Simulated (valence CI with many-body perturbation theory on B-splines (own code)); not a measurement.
Basis-set convergence for Bh74+

Calculated by configuration interaction combined with many-body perturbation theory (CI+MBPT): five valence electrons over a frozen Dirac-Fock core [Ar] 3d10, radial functions for each j: 9 s, 9 p, 8 d, 6 f, 3 g, 1 h, with the one-electron correlation potential Σ1 (screened to all orders), the two-electron term Σ2, the three-electron term Σ3, Breit, model QED; selected single and double excitations, second order for the rest, scaled by the run's own slope (own B-spline code, finite nucleus).

No measured spectrum was set against this ion. As an estimate, large intervals hold to a few tenths of a per cent, small ones and those within an open d or f shell to about a per cent. Among the levels kept, up to 700 cm⁻¹ of a level comes from second order outside the variational space, and about a tenth of that is noise between levels of different J, which matters for small intervals.

The reference run has the lowest level (4s^2 4p1/2^2 4p3/2) J=3/2 and an ionisation energy of 5828.46 eV. Its largest variational space holds 20000 state functions.

Levels are named by their leading jj configuration (3d3/2^4 stands for four electrons in 3d with j = 3/2), which in mixed levels can hold well under half, so a name can repeat and another be missing. Letters in brackets count levels of one name in rising energy.

Changed runs:
A. basis 6 s, 6 p, 5 d, 3 f, 1 g
B. basis 5 s, 5 p, 4 d, 2 f

Excitation energies of the reference run in cm⁻¹, and shifts in cm⁻¹:

| Level | Reference | A | B |
| --- | --- | --- | --- |
| (4s^2 4p1/2^2 4d3/2) J=3/2 | 2246780 | +134 | +992 |
| (4s^2 4p1/2^2 4d5/2) J=5/2 | 3445960 | +189 | +1185 |
| (4s^2 4p1/2 4p3/2^2) J=3/2 | 5756010 | -244 | -817 |
| (4s^2 4p1/2 4p3/2^2) J=5/2 | 5796770 | +114 | +486 |
| (4s^2 4p1/2^2 4f5/2) J=5/2 | 5882660 | +733 | +3146 |
| (4s^2 4p1/2 4p3/2^2) J=1/2 | 5918700 | -30 | +9.1 |
| (4s^2 4p1/2^2 4f7/2) J=7/2 | 6236770 | +1079 | +4142 |
| (4s 4p1/2^2 4p3/2^2) J=5/2 | 7353790 | -252 | -815 |
| (4s 4p1/2^2 4p3/2^2) J=1/2 | 7562200 | -98 | -169 |
| (4s 4p1/2^2 4p3/2^2) J=3/2 | 7575030 | -135 | -245 |
| (4s^2 4p1/2 4p3/2 4d3/2) J=5/2 [a] | 7983890 | -132 | -44 |
| (4s^2 4p1/2 4p3/2 4d3/2) J=3/2 [a] | 7998420 | -167 | -152 |
| Ionisation energy (eV) | 5828.46 | -0.06 | -0.21 |

Cost: 3 timed runs behind this needed 28 to 57 s of wall time each, on one thread of Arm Neoverse V2. The hosts were shared with other jobs, which can slow a run.
